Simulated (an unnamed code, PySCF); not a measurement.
C$_{2}$H$_{9}$FSi$_{2}$, singlet, at a GFN2-xTB geometry, with bond 7-1 at 1.8 times its length. Base run: CASSCF(2,4)/STO-3G (PySCF).

The PySCF input:
```python
from pyscf import gto, scf, mcscf
import numpy

mol = gto.Mole()
mol.atom = '''
    Si   -1.258520    0.725858    0.081656
    F    -2.713013    0.614792   -0.614827
    C    -0.265489   -0.810571   -0.391493
    Si    1.447966   -0.971777    0.421251
    C     2.506026    0.540356   -0.013520
    H    -0.708434    1.958497   -0.466050
    H    -1.788967    0.857755    2.644883
    H    -0.849499   -1.696300   -0.138929
    H    -0.145487   -0.833036   -1.475753
    H     2.100407   -2.194270   -0.072810
    H     1.296474   -1.067265    1.879599
    H     2.074529    1.452187    0.389219
    H     3.509226    0.444983    0.390370
    H     2.597644    0.667108   -1.088485
'''
mol.basis = 'sto-3g'
mol.charge = 0
mol.spin = 0
mol.verbose = 4
mol.build()

mf = scf.RHF(mol)
mf.kernel()
mc = mcscf.CASSCF(mf, 4, 2)
mc.fix_spin_(ss=0.0)
mc.kernel()
occ = numpy.linalg.eigvalsh(mc.fcisolver.make_rdm1(mc.ci, mc.ncas, mc.nelecas))[::-1]
ss = mc.fcisolver.spin_square(mc.ci, mc.ncas, mc.nelecas)[0]
print('natural occupations', occ.round(4), ' <S^2>', round(ss, 4))
```

Programs used: unnamed code, PySCF; a row that names a program was run with it.

Variants of this job, named by their change:

| change | ΔE vs base (mEh) | natural occupations | <S^2> of the state |
|---|---|---|---|
| base | 0.000 | 1.59 0.41 0.00 0.00 | 0.00 |
| conv_tol = 1e-5 | 0.013 | 1.59 0.41 0.00 0.00 | 0.00 |
| active space = 2 electrons, 3 orbitals | 0.022 | 1.59 0.41 0.00 | 0.00 |
| active space = 8 electrons, 8 orbitals | -45.769 | 1.98 1.98 1.97 1.59 0.41 0.03 0.02 0.02 | 0.00 |
| code = unnamed; correction = SC-NEVPT2, all electrons | (withheld) | - | - |
| orbitals = fixed (CASCI); correction = SC-NEVPT2 | -196.2 | 1.61 0.39 0.00 0.00 | 0.00 |
| active space = 10 electrons, 9 orbitals | (withheld) | (withheld) | 0.00 |
| solver = newton | 0.000 | 1.59 0.41 0.00 0.00 | 0.00 |
| fix_spin_ = off | 0.000 | 1.59 0.41 0.00 0.00 | 0.00 |
| code = unnamed | 0.023 | - | - |
| orbitals = fixed (CASCI) | (withheld) | 1.61 0.39 0.00 0.00 | 0.00 |

Question: What belongs in the gaps?

Answer: 
- code = unnamed; correction = SC-NEVPT2, all electrons, ΔE vs base (mEh): -194.4
- active space = 10 electrons, 9 orbitals, ΔE vs base (mEh): -46.798
- active space = 10 electrons, 9 orbitals, natural occupations: 2.00 1.98 1.98 1.97 1.59 0.41 0.03 0.02 0.02
- orbitals = fixed (CASCI), ΔE vs base (mEh): 6.945

Active orbitals are taken around the Fermi level unless the row says otherwise; CASSCF can end in different local minima, and two programs can end on different orbitals. State-averaged rows give the lowest state.

The unnamed code warned in this series: the state or the total is in doubt.
